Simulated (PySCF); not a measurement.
Isomers of C7H9FOSi, mass 156.041 u with the commonest isotopes. The calculation used PBE0/pcSseg-1 in PySCF (dipole) on a GFN2-xTB geometry, gas phase. One conformer each, none proved a minimum here; rigid rotors.

Task: Order these by rotational constant C, smallest first.
A. `[CH2:1]=[CH:2][CH2:3][C:4]1=[C:5]([F:6])[C:7](=[O:8])[SiH2:9][CH2:10]1` with C1–C2–C3–C4 117°, C2–C3–C4–C5 110°
B. `[CH2:1]=[C:2]1[C@@H:3]([C:4]#[C:5][CH3:6])[C@H:7]1[O:8][SiH2:9][F:10]` with C3–C7–O8–Si9 26°, C7–O8–Si9–F10 162°
C. `[F:1][CH2:2][c:3]1[cH:4][cH:5][cH:6][c:7]([O:8][SiH3:9])[cH:10]1` with F1–C2–C3–C4 -177°, C6–C7–O8–Si9 180°

Result: C (528.6 MHz), A (577.0 MHz), B (608.6 MHz).

Task: Order these by rotational constant A, largest first.
A. `[CH2:1]=[CH:2][CH2:3][C:4]1=[C:5]([F:6])[C:7](=[O:8])[SiH2:9][CH2:10]1` with C1–C2–C3–C4 117°, C2–C3–C4–C5 110°
B. `[F:1][CH2:2][c:3]1[cH:4][cH:5][cH:6][c:7]([O:8][SiH3:9])[cH:10]1` with F1–C2–C3–C4 -177°, C6–C7–O8–Si9 180°
C. `[CH2:1]=[C:2]1[C@@H:3]([C:4]#[C:5][CH3:6])[C@H:7]1[O:8][SiH2:9][F:10]` with C3–C7–O8–Si9 26°, C7–O8–Si9–F10 162°

Result: A (1850 MHz), B (1560 MHz), C (1171 MHz).

Task: Order these by out-of-plane moment Σ m c² = (Ia + Ib − Ic)/2, largest first.
A. `[CH2:1]=[CH:2][CH2:3][C:4]1=[C:5]([F:6])[C:7](=[O:8])[SiH2:9][CH2:10]1` with C1–C2–C3–C4 117°, C2–C3–C4–C5 110°
B. `[F:1][CH2:2][c:3]1[cH:4][cH:5][cH:6][c:7]([O:8][SiH3:9])[cH:10]1` with F1–C2–C3–C4 -177°, C6–C7–O8–Si9 180°
C. `[CH2:1]=[C:2]1[C@@H:3]([C:4]#[C:5][CH3:6])[C@H:7]1[O:8][SiH2:9][F:10]` with C3–C7–O8–Si9 26°, C7–O8–Si9–F10 162°

Result: C (69.07 u·Å²), A (28.09 u·Å²), B (4.52 u·Å²).

```tsv
SMILES	point group	Ia (u·Å²)	Ib (u·Å²)	Ic (u·Å²)	κ	μa (D)	μb (D)	μc (D)
C=C1[C@@H](C#CC)[C@H]1O[SiH2]F	C1	431.61	536.92	830.39	0.18	3.13	0.29	0.46
C=CCC1=C(F)C(=O)[SiH2]C1	C1	273.15	658.91	875.89	-0.70	3.46	3.14	0.76
FCc1cccc(O[SiH3])c1	near Cs	323.91	641.25	956.12	-0.50	0.68	0.66	0.06
```

Cost: 3 timed runs behind this (PBE0/pcSseg-1 NMR shielding; inputs of 19 atoms) needed 43 to 83 s of wall time each, on one thread of various Arm Neoverse and Intel Xeon processors. The hosts were shared with other jobs, which can slow a run.
